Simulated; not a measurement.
Br2Sb, charge +1, quintet, geometry from GFN2-xTB of the parent state (a higher spin typed on purpose: for a closed-shell molecule this is an excited state) (all electrons, no relativity); SVWN5/STO-3G.

Input for the program:
Input:
```yaml
crystal:
  periodic: [false, false, false]
  atoms:
    - {symbol: Sb, position_ang: [0.80022647, 0.43653749, 0.25183252]}
    - {symbol: Br, position_ang: [-0.95108613, 1.05498921, -1.39399681]}
    - {symbol: Br, position_ang: [-0.21495815, -1.69108670, 1.02704085]}
basis:
  gaussian:
    orbitals: STO-3G
hamiltonian:
  xc: {name: SVWN5}
total_charge: 1
magnetization: {spin_polarized: false, initial_magnetization: 4}
```

What does the program print? Leave out banner, timings and long lists.


```
Functional definition: SVWN5
627 factors; integrals over basis functions are off by at most 1.5e-5 eV
mean field evaluation 1: about -308350.0886 eV, gradient 4.3e0 eV
mean field evaluation 2: about -308350.0877 eV, gradient 4.3e0 eV
mean field evaluation 4: about -308350.2393 eV, gradient 1.6e0 eV
mean field evaluation 8: about -308350.2587 eV, gradient 1.4e0 eV
mean field evaluation 16: about -308350.2901 eV, gradient 1.3e-4 eV
mean field evaluation 32: about -308349.6429 eV, gradient 2.0e0 eV
mean field evaluation 64: about -308350.2878 eV, gradient 1.5e-1 eV
mean field evaluation 96: about -308348.6465 eV, gradient 6.4e0 eV
mean field evaluation 128: about -308349.9650 eV, gradient 1.9e-1 eV
mean field evaluation 160: about -308350.2726 eV, gradient 5.9e-2 eV
mean field evaluation 192: about -308349.6901 eV, gradient 6.3e-1 eV
mean field -308350.29007667 eV, -11331.6641529843 hartree, gradient 2.4e-7 eV, S^2 6.000000; 18 other end points of the search recorded, 0 dependent functions left out
reference -308350.29009042 eV, -11331.6641534897 hartree; 62, 58 occupied and 1, 5 virtual orbitals, 627 factors
Total energy: -308350.29009042 eV, -11331.6641534897 hartree
```
